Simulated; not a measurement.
The numbers below are computed, except where a source is named.
Question: All-electron atom: At83+ in [He]. Code: a radial shooting solver on a logarithmic mesh with Libxc functionals. Model: scalar-relativistic Kohn-Sham, PBE, spin-unpolarised, spherical densities, point nucleus. Some entries of the table are withheld. Estimate them.

| orbital | occ. | eigenvalue (hartree) | <r^2> (bohr^2) |
|---|---|---|---|
| 1s | 2 | (1) | 0.0003213 |
| 2s | 0 | -1005.217 | 0.004468 |
| 2p | 0 | (2) | (3) |

Answer: 
(1) 1s eigenvalue (hartree): -3963.079
(2) 2p eigenvalue (hartree): -917.5174
(3) 2p <r^2> (bohr^2): 0.003726

The calculation behind this took 0.03 s (wall time) on one thread (processor not recorded).
